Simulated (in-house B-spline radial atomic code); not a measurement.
The outermost shell (largest non-relativistic mean radius) with and without relativity; Dirac values are averaged over j. Computed with an all-electron radial atomic-structure program (B-spline basis): non-relativistic Hartree-Fock and Dirac-Hartree-Fock, averages of the configuration (point nuclei without relativity, finite nuclei with it).

```csv
ion,configuration,outermost shell,radius non-relativistic (bohr),radius Dirac (bohr),radius change (%),level non-relativistic (eV),level Dirac (eV),spin-orbit splitting (eV)
B,[He] 2s2 2p1,2p,2.2048,2.205,0.011121,-8.432,-8.4288,0.0025293
F,[He] 2s2 2p5,2p,1.0848,1.0847,-0.0066891,-19.865,-19.852,0.072615
Ar,[Ne] 3s2 3p6,?,?,?,?,?,?,?
Xe,[Kr] 4d10 5s2 5p6,5p,2.338,2.3148,-0.99172,-12.444,-12.446,1.4359
Am,[Rn] 5f7 7s2,?,?,?,?,?,?,?
Cf,[Rn] 5f10 7s2,7s,5.0067,4.2373,-15.367,-4.508,-5.4089,-
```

Question: Fill in the row of Ar.

Answer: outermost shell: 3p; radius non-relativistic (bohr): 1.663; radius Dirac (bohr): 1.6621; radius change (%): -0.049254; level non-relativistic (eV): -16.082; level Dirac (eV): -16.064; spin-orbit splitting (eV): 0.20594.

Question: Fill in the row of Am.

Answer: outermost shell: 7s; radius non-relativistic (bohr): 5.1311; radius Dirac (bohr): 4.4028; radius change (%): -14.194; level non-relativistic (eV): -4.399; level Dirac (eV): -5.2049.

Question: Which member changes most?

Answer: Californium (Cf): its 7s shell contracts by 15.4 %.

Run times: 12 timed runs behind this took 0.03 to 2.6 s of wall time each (median 0.57 s), on one thread (processor not recorded).
